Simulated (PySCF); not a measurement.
**[Ni(CN)(CO)3]-: computed shieldings and shifts**

[Ni(CN)(CO)3]-, [C4NNiO3]-.

Cartesian coordinates in Å; atom numbers follow the order of the lines, from 1:
```xyz
9

Ni    0.039   -0.030   -0.135
C    -0.150    0.299    1.763
N    -0.268    0.499    2.908
C     1.783   -0.177   -0.443
O     2.917   -0.268   -0.624
C    -0.698    1.366   -0.949
O    -1.190    2.275   -1.457
C    -0.853   -1.533   -0.453
O    -1.447   -2.501   -0.637
```

Total charge -1.

GIAO calculations in PySCF 2.14 on the PBE0-D3(BJ)/def2-SVP structure: isolated species, non-relativistic, equivalent atoms averaged; basis pcSseg-1 (pcSseg-2 on Ni).

**Question.** Give the isotropic shieldings (ppm) with B3LYP, PBE, PBE0.

**Answer.** 
```csv
atoms,environment,B3LYP,PBE,PBE0
Ni1,Ni bonded to 4 C,-2081,-1677,-2108
O5/O7/O9,oxygen bonded to C,-63.5,-55.9,-62.8
N3,nitrogen bonded to C,-91.7,-83.3,-89.4
C4/C6/C8,"carbon bonded to Ni, O",-38.7,-27.7,-34.2
C2,"carbon bonded to N, Ni",37.6,46.5,40.1
HOMO–LUMO gap (eV),–,5.53,3.87,6.00
```

**Question.** And the chemical shifts, against references computed in the same way?

**Answer.** 
| atoms | nucleus, reference | B3LYP | PBE | PBE0 |
| --- | --- | --- | --- | --- |
| O5/O7/O9 | $^{17}$O, H2O | 397.5 | 390.6 | 397.4 |
| N3 | $^{15}$N, NH3 | 355.2 | 348.4 | 355.0 |
| C4/C6/C8 | $^{13}$C, TMS | 217.9 | 207.7 | 218.6 |
| C2 | $^{13}$C, TMS | 141.6 | 133.6 | 144.3 |

**Question.** Which part of the shielding of Ni1 depends on the functional?

**Answer.** Diamagnetic: B3LYP 2292, PBE 2292, PBE0 2293 ppm; paramagnetic: B3LYP -4373, PBE -3969, PBE0 -4400 ppm. The diamagnetic part, set mainly by inner electrons, hardly moves; the paramagnetic part goes with low-lying magnetically allowed excitations and carries the spread.

**Question.** What couplings does PBE/pcJ-1 (pcSseg-1 on Ni) give?

**Answer.** $^{1}J$(C4,O5) = 32.0, $^{1}J$(C2,N3) = -4.7, $^{2}J$(C2,C4) = -3.1, $^{2}J$(C4,C6) = 3.0 Hz (averaged over equivalent pairs; isotopes $^{13}$C, $^{17}$O, $^{15}$N).

Unscaled 17O shifts of doubly bonded oxygen tend to come out too high, by tens of ppm or more. Experimental scales use liquid or dissolved standards, which lie at an offset from isolated NH3 (liquid NH3: subtract about 20 ppm) and H2O (liquid H2O: subtract about 36 ppm). Unscaled 15N shifts of sp2 nitrogen come out 20 to 40 ppm too high even then.

Wall-clock times with 9 atoms in the input: B3LYP/pcSseg-1 Ni:pcSseg-2 NMR shielding, 38 s; PBE0/pcSseg-1 Ni:pcSseg-2 NMR shielding, 52 s; PBE/pcJ-1 Ni:pcSseg-1 indirect spin-spin coupling, 83 s; PBE/pcSseg-1 Ni:pcSseg-2 NMR shielding, 96 s. They ran on one thread of Arm Neoverse V1. This isn't a like-for-like benchmark. The hosts were shared, so the times are rough.
